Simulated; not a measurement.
Cu(IH)(SeMe) (C₄H₇CuN₂Se). The state is a singlet with charge 0. Geometry PBE0-D4/def2-SVP, basis def2-TZVP.

Cartesian coordinates in Å:
```
Cu -0.561 1.133 0.228
C -0.034 -0.306 -0.908
N 1.122 -0.465 -1.591
C 1.164 -1.640 -2.307
C -0.022 -2.262 -2.069
N -0.719 -1.429 -1.222
H 1.861 0.226 -1.563
H 2.012 -1.938 -2.916
H -0.412 -3.209 -2.430
H -1.645 -1.612 -0.859
Se -1.205 2.865 1.545
C -0.489 2.237 3.266
H -0.947 1.286 3.571
H -0.728 2.995 4.025
H 0.603 2.117 3.229
```

```
run  HOMO (eV)  LUMO (eV)
  A      -3.58      -1.53
  B      -3.78      -1.37
  C      -7.10       1.60
  D      -4.58      -0.60
  E      -6.82       2.20
```

LC-ωPBE has ω = 0.4 bohr⁻¹.

Q: The runs used HF, LC-ωPBE, PBE, PBE0, r2SCAN. Estimate which is which.

A: A PBE (0 % exact exchange); B r2SCAN (0 % exact exchange); C LC-ωPBE (range-separated); D PBE0 (25 % exact exchange); E HF (100 % exact exchange). Exact exchange lowers occupied and raises empty levels; among semilocal functionals meta-GGAs tend to open the gap a little, and such runs are hard to tell apart. The gap grows from 2.05 eV (PBE) to 9.02 eV (HF).

Timing: 5 timed runs behind this (inputs of 15 atoms) needed 7 to 23 s of wall time each (median 12 s), on 4 threads of Arm Neoverse V1. Among them: LC-wPBE/def2-TZVP single point, 9.5 s; PBE0-D4/def2-TZVP single point, 23 s. The times give a sense of scale, and aren't a controlled comparison. The hosts were shared with other jobs. The program was a development build.
